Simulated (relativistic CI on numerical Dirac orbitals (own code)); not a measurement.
## Sensitivity of the levels of Mt90+ to α and to the nuclear radius

Calculated at this level of theory: Dirac-Coulomb-Breit CI, separate exchange-only KLI orbitals for each configuration, derivatives by finite differences, unscaled Slater integrals, QED left out (own radial code, finite nucleus).

CI space (outside the closed core [Ne]): 3s2 3p6 3d, 3s2 3p5 3d2, 3s2 3p4 3d3, 3s 3p6 3d2, 3p6 3d3, 3s 3p5 3d3, 3s2 3p6 4s, 3s2 3p6 4p. Levels of other configurations are missing.

With x = (α/α₀)² − 1 an excitation energy changes as ω = ω₀ + qx; K = 2q/ω₀ is the relative enhancement. Terms are leading LS components, so labels can repeat. The field-shift factor is F = δν/δ⟨r²⟩ for the transition from the lowest level.

Lowest level 3s2 3p6 3d 2D_3/2.

```
               Level  ω₀ (cm⁻¹)   q (cm⁻¹)  F (GHz/fm²)
 3s2 3p5 3d2 4D°_3/2    3529132     436500          580
 3s2 3p5 3d2 4D°_1/2    3602102     461900          589
 3s2 3p5 3d2 4F°_5/2    3619882     422100          592
 3s2 3p5 3d2 2G°_7/2    3625762     396000          596
   3s2 3p6 3d 2D_5/2    3729132  3.914e+06          826
 3s2 3p5 3d2 2P°_3/2    3982797     475900          611
 3s2 3p5 3d2 4D°_5/2    7165622  4.329e+06         1410
 3s2 3p5 3d2 4G°_9/2    7203293  4.284e+06         1450
  3s2 3p4 3d3 2D_3/2    7235829     912000         1280
 3s2 3p5 3d2 4F°_7/2    7263611  4.309e+06         1440
  3s2 3p4 3d3 4P_1/2    7310958     943200         1280
 3s2 3p5 3d2 4D°_3/2    7326330  4.337e+06         1410
  3s2 3p4 3d3 2F_7/2    7328731     878200         1300
  3s2 3p4 3d3 2F_5/2    7332156     898600         1270
3s2 3p5 3d2 2H°_11/2    7334250  4.253e+06         1460
 3s2 3p5 3d2 4P°_5/2    7341134   4.32e+06         1420
 3s2 3p5 3d2 2G°_7/2    7364147  4.298e+06         1420
 3s2 3p5 3d2 2S°_1/2    7469871  4.344e+06         1400
 3s2 3p5 3d2 2G°_7/2    7520058  4.317e+06         1420
 3s2 3p5 3d2 4D°_5/2    7549426  4.342e+06         1430
 3s2 3p5 3d2 2G°_9/2    7574023  4.298e+06         1430
 3s2 3p5 3d2 4S°_3/2    7607562  4.364e+06         1420
  3s2 3p4 3d3 2D_3/2    7618533     941800         1250
```

At this charge energies of transitions that change n are usually good to better than 1 %, and those within a shell (Δn = 0) to a few per cent.

(1) Which transition from the lowest level has the largest |K|?

Results:

(1) 3s2 3p6 3d 2D_5/2 at 3729132 cm⁻¹, K = 2.1.
